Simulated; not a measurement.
Reaction (hydrogenolysis of a C–N bond): `NC1(F)BO1` + H₂ → `FC1BO1` + NH₃

Isolated molecules relaxed with PBE0-D4/def2-TZVP; ΔE leaves out vibrations. CCSD(T)/CBS is the MP2 limit (def2-TZVPP, def2-QZVPP) plus CCSD(T) − MP2 in def2-TZVPP, frozen cores. This one scheme is used for every species. One conformer a species, not always the lowest.

| species | CCSD(T)/CBS(def2) energy (Eh) |
| --- | --- |
| `NC1(F)BO1` | -294.30298 |
| H₂ | -1.17544 |
| `FC1BO1` | -238.98850 |
| NH₃ | -56.50880 |

(1) Work out ΔE.

(2) What do rigid-rotor, harmonic-oscillator terms from PBE0-D4/def2-TZVP frequencies (298.15 K, 1 bar) make of the CCSD(T)/CBS value? (An estimate is asked.)

Largest T1 diagnostic among the species: 0.016.

Results:

(1) ΔE = (-238.98850) + (-56.50880) − (-294.30298) − (-1.17544) = -0.01888 Eh = -0.51 eV.

(2) The calculation gave: ΔZPE = +0.21 eV, ΔH = -0.32 eV, ΔS = 35 J/(mol·K), ΔG = -0.43 eV.

Leaving LDA and LC-ωPBE aside and taking each functional with its dispersion term where it has one, the values, not all of them listed here, spread over 0.15 eV, from B2PLYP to revPBE-D4. LDA lies +0.16 eV from PBE without D4. From PBE to PBE0 (25 % exact exchange), in def2-TZVPP and without D4, ΔE moves by −0.03 eV. The D4 term adds +0.07 eV with B3LYP and +0.04 eV with PBE0; it sums over pairs of atoms, weighted by their polarisabilities, and B3LYP, whose exchange is more repulsive, gets the larger term.

B3LYP here is the variant with VWN-RPA as its local correlation; programs differ in this.

Wall times of runs on species here (2 to 8 atoms): revPBE-D4/def2-TZVPP single point (4 runs), 0.1 to 1.6 s each; LC-wPBE/def2-TZVPP single point (3 runs), 0.75 to 2.1 s each; PBE0-D4/def2-TZVP relaxation (4 runs), 0.15 to 31 s each; PBE0-D4/def2-TZVP vibrational analysis (4 runs), 0.15 to 93 s each. They ran on 2 threads of various AMD EPYC and Arm Neoverse processors (where recorded). Some hosts were shared, so the times are rough. The program was a development build.
